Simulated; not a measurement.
Relaxation path of Li2O4 (start arrangement: trigonal prism, atoms in the order O-Li-O-O-O-Li). Calculation: PBE0-D3(BJ)/def2-TZVP, restricted as run.

```xyz
6

O      1.0118     0.0000     0.8763
Li     1.0118     0.0000    -0.8763
O     -0.5059     0.8763     0.8763
O     -0.5059     0.8763    -0.8763
O     -0.5059    -0.8763     0.8763
Li    -0.5059    -0.8763    -0.8763
```
Charge 0, spin multiplicity 1.

Energy above the end point at the optimiser's evaluations (trial steps that it rejected included):

(evaluation, kcal/mol): (1, 192.87); (2, 152.57); (3, 117.92); (4, 82.79); (5, 48.75); (6, 51.54); (7, 36.92); (8, 28.57); (9, 20.81); (10, 16.74); (11, 15.21); (12, 12.33); (13, 8.03); (14, 2.29); (15, 2.04); (16, 0.27); (17, 0.03); (18, 0.00); (19, 0.00); (20, 0.00)

Distances along the way (Å):

```json
[
 {"evaluation": "1", "Li2–Li6": "1.75", "O1–O5": "1.75", "O1–Li6": "2.48", "Li2–O3": "2.48"},
 {"evaluation": "4", "Li2–Li6": "2.37", "O1–O5": "1.59", "O1–Li6": "2.61", "Li2–O3": "2.22"},
 {"evaluation": "8", "Li2–Li6": "2.69", "O1–O5": "1.30", "O1–Li6": "2.46", "Li2–O3": "2.08"},
 {"evaluation": "12", "Li2–Li6": "2.91", "O1–O5": "1.36", "O1–Li6": "2.32", "Li2–O3": "1.82"},
 {"evaluation": "16", "Li2–Li6": "2.71", "O1–O5": "1.32", "O1–Li6": "1.89", "Li2–O3": "1.89"},
 {"evaluation": "20", "Li2–Li6": "2.72", "O1–O5": "1.33", "O1–Li6": "1.88", "Li2–O3": "1.88"}
]
```

Outcome: the atoms rearrange to a network that is three-dimensional, 10 bonds (2 Li with 4 neighbours, 4 O with 3 neighbours); minimum (D2h). The multiplicity was held at 1; other spin states were not compared, and one may lie lower.
